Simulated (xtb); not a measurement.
perfluoro-THF (C4F8O), SMILES FC1(OC(C(C1(F)F)(F)F)(F)F)F. All values are semi-empirical tight-binding results from xtb (GFN2-xTB unless named), good for trends rather than for accurate numbers. Geometry: GFN2-xTB. Other conformers were not sampled.

Optimised geometry:

Bonded distances (Å): F1–C2 1.328, C2–F3 1.338, C2–O4 1.376, C2–C11 1.564, O4–C5 1.376, C5–F6 1.329, C5–F7 1.338, C5–C8 1.564, C8–F9 1.334, C8–F10 1.342, C8–C11 1.551, C11–F12 1.342, C11–F13 1.334. Angles (°): F1–C2–F3 107.0, F1–C2–O4 109.9, F1–C2–C11 112.3, F3–C2–O4 110.3, F3–C2–C11 110.3, O4–C2–C11 107.1, C2–O4–C5 113.8, O4–C5–F6 109.9, O4–C5–F7 110.2, O4–C5–C8 107.2, F6–C5–F7 107.0, F6–C5–C8 112.2, F7–C5–C8 110.3, C5–C8–F9 112.7, C5–C8–F10 110.1, C5–C8–C11 101.7, F9–C8–F10 108.1, F9–C8–C11 113.7, F10–C8–C11 110.4, C2–C11–C8 101.7, C2–C11–F12 110.1, C2–C11–F13 112.7, C8–C11–F12 110.4, C8–C11–F13 113.8, F12–C11–F13 108.1.
Charge 0, spin multiplicity 1.

```
Item                                             Result
----------------------------------------  -------------
point group as xtb finds it                          C2
orbital gap                                    11.02 eV
dipole moment                                    0.04 D
zero-point energy                         30.2 kcal/mol
G − E(el) at 298.15 K (modified RRHO)      7.3 kcal/mol
static polarisability (D4 model)             61.0 bohr³
solvation energy, GFN2-xTB/ALPB(water)     2.2 kcal/mol
solvation energy, GFN2-xTB/ALPB(benzene)  -1.2 kcal/mol
```

Task: Give the IR lines (harmonic; lines under 4 % of the strongest left out, lines within 3 cm⁻¹ merged). (An estimate is asked for; the answer gives what the named calculation found.)

Result: ν (cm⁻¹): 491 (w), 501 (w), 897 (m), 964 (m), 1071 (s), 1102 (s), 1121 (s), 1147 (vs), 1184 (m), 1200 (m) (against the strongest line: vs over 80 %, s over 45 %, m over 15 %, w over 4 %, vw less)

Computed atomic charges and the Wiberg bond orders between heavy atoms:
charges (e) F1 -0.15, C2 0.46, F3 -0.17, O4 -0.27, C5 0.46, F6 -0.15, F7 -0.16, C8 0.30, F9 -0.15, F10 -0.16, C11 0.30, F12 -0.16, F13 -0.15. Bond orders F1–C2 0.99, C2–F3 0.97, C2–O4 0.98, O4–C5 0.98, C5–F6 0.98, C5–F7 0.97, C5–C8 0.89, C8–F9 0.99, C8–F10 0.98, C2–C11 0.89, C8–C11 0.91, C11–F12 0.98, C11–F13 0.99.
